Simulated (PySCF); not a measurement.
**Gas-phase basicity (−ΔG): calculation against experiment**

Energies: ωB97X-D3(BJ)/def2-TZVP (PySCF, density fitting, integration grid level 2) on PBE0-D3(BJ)/def2-SVP structures. ωB97X-D3(BJ) is ωB97X-V with D3(BJ) in place of VV10. Zero-point and thermal terms (298.15 K, 1 bar) come from unscaled PBE0-D3(BJ)/def2-SVP harmonic frequencies, with soft modes damped to free rotors in the entropy.

```jsonl
{"molecule": "1,2,3-trifluorobenzene, Fc1cccc(F)c1F (C6H3F3)", "computed / kJ/mol": "719", "measured / kJ/mol": "697", "difference": "22"}
{"molecule": "CCC(=O)O (C3H6O2)", "computed / kJ/mol": "783", "measured / kJ/mol": "766", "difference": "16"}
{"molecule": "trans-1,3-pentadiene, C=C/C=C/C (C5H8)", "computed / kJ/mol": "834", "measured / kJ/mol": "804", "difference": "30"}
{"molecule": "diethyl sulfide, CCSCC (C4H10S)", "computed / kJ/mol": "840", "measured / kJ/mol": "827", "difference": "13"}
{"molecule": "pyrimidine, c1cncnc1 (C4H4N2)", "computed / kJ/mol": "871", "measured / kJ/mol": "856", "difference": "15"}
{"molecule": "C1CNC1 (C3H7N)", "computed / kJ/mol": "921", "measured / kJ/mol": "909", "difference": "13"}
```

Measured values: NIST Chemistry WebBook, evaluated or the median of agreeing entries. Evaluated proton affinities, basicities and acidities carry uncertainties of about 8 kJ/mol, some more. Mean signed difference 18.1 kJ/mol, mean absolute 18.1 kJ/mol, over these rows.

trans-1,3-pentadiene, methylenimine: the gap is larger than usual, and may come from another state, site, conformer or species, from the functional or basis, or from an outlying measurement.

Q: What do calculation and experiment give for `C=N` (CH3N)?

A: Computed 847 kJ/mol, measured 819 kJ/mol.

Differences come from unrounded values, so a last digit can differ from that of the printed terms.

Cost: 7 timed runs behind this (inputs of 5 to 15 atoms) needed 19 s to 52 min of wall time each (median 5.6 min), on one thread of various Arm Neoverse and Intel Xeon processors. The hosts were shared with other jobs, which can slow a run.
